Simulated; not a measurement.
Task: Isoelectronic series with 53 electrons, all held in the configuration [Kr] 4d10 5s2 5p5, which need not be the ground one along the series. All-electron calculation, scalar-relativistic Kohn-Sham, r2SCAN, spin-unpolarised, spherical densities, finite nucleus; meta-GGA in the generalised Kohn-Sham scheme; Fermi nuclear charge, rms radius of each element as measured or else 0.836 A^(1/3) + 0.57 fm. Program: a radial shooting solver on a logarithmic mesh with Libxc functionals. Total energies (hartree) and orbital eigenvalues (eV):

| ion | E (hartree) | 5p | 5s | 4d | 4p |
|---|---|---|---|---|---|
| I | -7117.11262 | -7.3676 | -18.0005 | -51.4290 | -130.7959 |
| Pm8+ | -10004.3594 | -130.7114 | -156.6408 | -268.8344 | -388.1225 |
| Tm16+ | -13465.1719 | -337.8166 | -382.8322 | -610.0614 | -775.0680 |
| Ir24+ | -17535.2957 | -622.6982 | -693.2806 | -1066.443 | -1284.864 |
| At32+ | -22263.3761 | -985.2114 | -1091.355 | -1636.446 | -1918.597 |
| Md48+ | -33978.8846 | -1949.371 | -2179.068 | -3118.330 | -3572.228 |
| Mt56+ | -41183.0845 | -2555.978 | -2892.263 | -4032.124 | -4602.326 |
| Ts64+ | -49512.4760 | -3249.903 | -3743.526 | -5062.909 | -5776.526 |

Estimate the row of Np40+.

Result: E (hartree) -27714.5639; 5p -1426.713; 5s -1583.421; 4d -2320.153; 4p -2679.532.

Run times: 9 timed runs behind this needed 0.13 to 0.14 s of wall time each (median 0.13 s), on one thread (processor not recorded).
